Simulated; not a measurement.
The protactinium ion Pa4+, configuration [Rn] 5f1.

Calculated with a radial shooting solver on a logarithmic mesh with Libxc functionals: Dirac Kohn-Sham, BLYP, spin-unpolarised, spherical densities, finite nucleus; open shells are shared between the two j in proportion to 2j + 1; Fermi nuclear charge, rms radius 5.6995 fm.

Energy parts (Ry):
part                        energy
total                  -54570.4225
kinetic                 66361.7530
electron-nucleus      -140154.2609
Hartree                 20160.0231
exchange-correlation     -937.9376

Orbitals (lengths in bohr, moments of r in powers of bohr; r(max) is where P^2 peaks):
\begin{tabular}{lrrrrr}
orbital & occ. & eigenvalue (Ry) & <r^2> & r(max) & <r^4> \\ \hline
1s1/2 & 2 & -8281.521 & 0.0002703 & 0.008290 & 2.080e-07 \\
2s1/2 & 2 & -1542.650 & 0.003988 & 0.04938 & 0.00002838 \\
2p1/2 & 2 & -1488.592 & 0.002751 & 0.03532 & 0.00001625 \\
2p3/2 & 4 & -1222.100 & 0.003917 & 0.04412 & 0.00003016 \\
3s1/2 & 2 & -389.9819 & 0.02579 & 0.1393 & 0.001010 \\
3p1/2 & 2 & -365.0797 & 0.02317 & 0.1290 & 0.0008570 \\
3p3/2 & 4 & -303.8647 & 0.02931 & 0.1465 & 0.001345 \\
3d3/2 & 4 & -263.7048 & 0.02203 & 0.1128 & 0.0008544 \\
3d5/2 & 6 & -251.2087 & 0.02367 & 0.1174 & 0.0009728 \\
4s1/2 & 2 & -100.6530 & 0.1200 & 0.3103 & 0.02065 \\
4p1/2 & 2 & -89.41027 & 0.1198 & 0.3062 & 0.02107 \\
4p3/2 & 4 & -73.53927 & 0.1477 & 0.3403 & 0.03183 \\
4d3/2 & 4 & -55.43398 & 0.1476 & 0.3283 & 0.03371 \\
4d5/2 & 6 & -52.50553 & 0.1566 & 0.3382 & 0.03781 \\
4f5/2 & 6 & -28.73398 & 0.1518 & 0.2886 & 0.04145 \\
4f7/2 & 8 & -27.97900 & 0.1563 & 0.2930 & 0.04385 \\
5s1/2 & 2 & -24.30032 & 0.5207 & 0.6473 & 0.3806 \\
5p1/2 & 2 & -19.96427 & 0.5674 & 0.6668 & 0.4601 \\
5p3/2 & 4 & -16.25699 & 0.6997 & 0.7385 & 0.7000 \\
5d3/2 & 4 & -9.87557 & 0.8947 & 0.8014 & 1.208 \\
5d5/2 & 6 & -9.32542 & 0.9516 & 0.8252 & 1.368 \\
5f5/2 & 0.428571 & -2.79229 & 2.269 & 1.077 & 9.597 \\
5f7/2 & 0.571429 & -2.72982 & 2.359 & 1.096 & 10.37 \\
6s1/2 & 2 & -5.93382 & 2.443 & 1.374 & 8.417 \\
6p1/2 & 2 & -4.64139 & 2.984 & 1.492 & 12.79 \\
6p3/2 & 4 & -3.96910 & 3.727 & 1.667 & 19.89 \\
6d3/2 & 0 & -2.39685 & 6.343 & 2.108 & 59.27 \\
6d5/2 & 0 & -2.32653 & 6.708 & 2.174 & 66.03 \\
7s1/2 & 0 & -2.20852 & 10.74 & 2.974 & 156.6 \\
\end{tabular}

The highest occupied level is 5f7/2 at -37.141 eV. For comparison, the ionisation energy in NIST's Atomic Spectra Database is 44.3 eV (theoretical). In exact Kohn-Sham theory the highest level is minus the ionisation energy, but local and semilocal functionals leave it too shallow, through self-interaction and a potential that decays too fast; potentials with the right tail come closer.

Beside tabulated values, note that spin-unpolarised runs miss the spin-polarisation part of the exchange energy of open shells.

Cost: the calculation behind this needed 0.3 s of wall time on one thread (processor not recorded).
